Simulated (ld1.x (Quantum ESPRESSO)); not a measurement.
**Cd: PAW pseudisation with PBE, fully relativistic reference atom.**

The input file (ld1.x (Quantum ESPRESSO) 7.5):

```
&input
   title='Cd', zed=48., rel=2, dft='PBE', iswitch=3,
   config='[Kr] 4d10 5s1 5p1', rel_dist='average',
   nld=5, rlderiv=4.25, eminld=-3.0, emaxld=5.0, deld=0.02
 /
 &inputp
   pseudotype=3, lpaw=.true., tm=.true., lloc=-1, rcloc=3.05,
   nlcc=.false.,
   which_augfun='PSQ', rmatch_augfun_nc=.true.,
   file_pseudopw='Cd.UPF', file_wfcaegen='ae.wfc', file_wfcncgen='nc.wfc', file_beta='beta', file_chi='chi', file_wfcusgen='us.wfc'
 /
6
5S  1  0   1.00   0.00  2.00  2.35  0.0
5S  1  0   0.00   4.50  2.00  2.35  0.0
5P  2  1   1.00   0.00  3.05  3.90  0.0
5P  2  1   0.00   0.40  3.05  3.90  0.0
4D  3  2  10.00   0.00  1.65  2.05  0.0
4D  3  2   0.00  -0.50  1.65  2.05  0.0
 &test
   configts(1)='4d10 5s1 5p1'
 /
```

Command:

```bash
ld1.x < Cd.in > Cd.out
```

The program printed (shortened: banner, matrices, multipoles, cross overlaps and the repeated all-electron block are left out):

```
[... start of the log left out ...]

     Fully relativistic calculation: |psi|^2

     Wfc 5S LC norm =  0.99995150 SC norm =  0.00004810 missing  0.00000040
     Speed at rcutus      0.541 a.u.,  v/c =  0.003946,  (v/c)^2 =  0.00001557

     Wfc 5P LC norm =  0.99997796 SC norm =  0.00002196 missing  0.00000008
     Speed at rcutus      0.238 a.u.,  v/c =  0.001735,  (v/c)^2 =  0.00000301

     Wfc 5P LC norm =  0.99998022 SC norm =  0.00001831 missing  0.00000147
     Speed at rcutus      0.246 a.u.,  v/c =  0.001792,  (v/c)^2 =  0.00000321

     Wfc 4D LC norm =  0.99975496 SC norm =  0.00024503 missing  0.00000000
     Speed at rcutus      0.315 a.u.,  v/c =  0.002297,  (v/c)^2 =  0.00000528

     Wfc 4D LC norm =  0.99976124 SC norm =  0.00023875 missing  0.00000001
     Speed at rcutus      0.337 a.u.,  v/c =  0.002458,  (v/c)^2 =  0.00000604
      Wfc-us  5S rcutus= 2.349  Estimated cut-off energy=     8.12 Ry
      Wfc-us  5S rcutus= 2.349  Estimated cut-off energy=    18.46 Ry
      Wfc-us  5P rcutus= 3.872  Estimated cut-off energy=     5.16 Ry
      Wfc-us  5P rcutus= 3.872  Estimated cut-off energy=     5.12 Ry
      Wfc-us  5P rcutus= 3.872  Estimated cut-off energy=     7.94 Ry
      Wfc-us  5P rcutus= 3.872  Estimated cut-off energy=     7.48 Ry
      Wfc-us  4D rcutus= 2.073  Estimated cut-off energy=    27.81 Ry
      Wfc-us  4D rcutus= 2.073  Estimated cut-off energy=    27.76 Ry
      Wfc-us  4D rcutus= 2.073  Estimated cut-off energy=    38.90 Ry
      Wfc-us  4D rcutus= 2.073  Estimated cut-off energy=    36.77 Ry

     Required augmentation: PSQ   radius:    3.900000

 %%%%%%%%%%%%%%%%%%%%%%%%%%%%%%%%%%%%%%%%%%%%%%%%%%%%%%%%%%%%%%%%%%%%%%%%%%%%%%
     Error in routine find_q (1):
     problem finding q
 %%%%%%%%%%%%%%%%%%%%%%%%%%%%%%%%%%%%%%%%%%%%%%%%%%%%%%%%%%%%%%%%%%%%%%%%%%%%%%

     stopping ...
```

The run stopped because no Bessel wave vectors were found for the pseudised augmentation function at its matching radius.

The run took about 0.18 s on one core of a shared server CPU.
